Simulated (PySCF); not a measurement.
NICS in rings of unrelated molecules.

Definitions: NICS(0) = −σiso at the ring centroid; NICS(1) = −σiso and NICS(1)zz = −σzz at ±1 Å along the ring normal z. Level: GIAO PBE0/pcSseg-1 (PySCF, non-relativistic, gas phase) on the GFN2-xTB geometries, one conformer each. Atom numbers follow the mapped SMILES.

Question: Order these rings by mean NICS(1)zz, lowest (most negative) first (ppm).
A. ring C4–O7–C8 in `[CH3:1][O:2][CH2:3][C@@:4]1([C:5]#[N:6])[O:7][C:8]1([F:9])[F:10]`
B. ring C2–C3–C4–C5–C7–C8 in `[O:1]=[C:2]1[CH:3]=[CH:4][C:5](=[O:6])[CH:7]=[CH:8]1`
C. ring P3–C5–C6–C7–C9–C10 in `[CH3:1][CH2:2][P@:3]1(=[S:4])[CH:5]=[CH:6][C@@H:7]([CH3:8])[CH:9]=[CH:10]1`
D. ring C2–C7–S8 in `[CH3:1][C@@:2]1([C:3]([F:4])([F:5])[F:6])[CH2:7][S:8]1`
E. ring C3–C4–C5–P6–C10 in `[CH2:1]=[CH:2][C:3]1=[CH:4][CH2:5][P:6]([CH2:7][S:8][CH3:9])[CH2:10]1`
F. ring C3–S4–C5–C6–C7 in `[CH3:1][S:2][c:3]1[s:4][cH:5][c:6]2[c:7]1[O:8][CH2:9][CH2:10][O:11]2`
G. ring C8–C9–C10 in `[CH:1]#[C:2][P@@:3](=[S:4])([CH2:5][CH2:6][CH3:7])[CH:8]1[CH2:9][CH2:10]1`

Answer: G (-26.1), D (-24.0), F (-21.8), A (-14.3), E (-3.9), C (0.1), B (2.8).

```json
{"SMILES": "C#C[P@@](=S)(CCC)C1CC1", "ring": "3-membered carbocycle; formal bonds all single", "NICS(0)": "-45.4", "NICS(1)": "-10.0", "NICS(1)zz": "-26.1", "HOMA": "–", "rms pucker (Å)": "0.00", "ring atoms with four or more neighbours": "3"}
{"SMILES": "C[C@@]1(C(F)(F)F)CS1", "ring": "3-membered ring with S; formal bonds all single", "NICS(0)": "-48.8", "NICS(1)": "-8.8", "NICS(1)zz": "-24.0", "HOMA": "–", "rms pucker (Å)": "0.00", "ring atoms with four or more neighbours": "2"}
{"SMILES": "CSc1scc2c1OCCO2", "ring": "5-membered ring with S; formal bonds all aromatic", "NICS(0)": "-15.6", "NICS(1)": "-10.4", "NICS(1)zz": "-21.8", "HOMA": "0.76", "rms pucker (Å)": "0.00", "ring atoms with four or more neighbours": "0"}
{"SMILES": "COC[C@@]1(C#N)OC1(F)F", "ring": "3-membered ring with O; formal bonds all single", "NICS(0)": "-41.8", "NICS(1)": "-5.7", "NICS(1)zz": "-14.3", "HOMA": "–", "rms pucker (Å)": "0.00", "ring atoms with four or more neighbours": "2"}
{"SMILES": "C=CC1=CCP(CSC)C1", "ring": "5-membered ring with P; formal bonds 1 double, 4 single", "NICS(0)": "-3.0", "NICS(1)": "-3.5", "NICS(1)zz": "-3.9", "HOMA": "–", "rms pucker (Å)": "0.09", "ring atoms with four or more neighbours": "2"}
{"SMILES": "CC[P@]1(=S)C=C[C@@H](C)C=C1", "ring": "6-membered ring with P; formal bonds 2 double, 4 single", "NICS(0)": "0.0", "NICS(1)": "-1.9", "NICS(1)zz": "0.1", "HOMA": "–", "rms pucker (Å)": "0.17", "ring atoms with four or more neighbours": "2"}
{"SMILES": "O=C1C=CC(=O)C=C1", "ring": "6-membered carbocycle; formal bonds 2 double, 4 single", "NICS(0)": "8.8", "NICS(1)": "0.3", "NICS(1)zz": "2.8", "HOMA": "-0.59", "rms pucker (Å)": "0.00", "ring atoms with four or more neighbours": "0"}
```

NICS(0) gives another order. The isotropic NICS(1) gives another order. HOMA uses Krygowski's 1993 parameters; it is left out where a ring has a four-coordinate atom, a triple bond, no multiple bond or a kind of bond without parameters. NICS(1) and NICS(1)zz are means over the two faces.

Run times: 7 timed runs behind this (PBE0/pcSseg-1 NMR shielding; inputs of 12 to 23 atoms) needed 15 s to 2.9 min of wall time each (median 60 s), on one thread of Arm Neoverse N1 or Arm Neoverse V1 (where recorded). Some hosts were shared, so the times are rough.
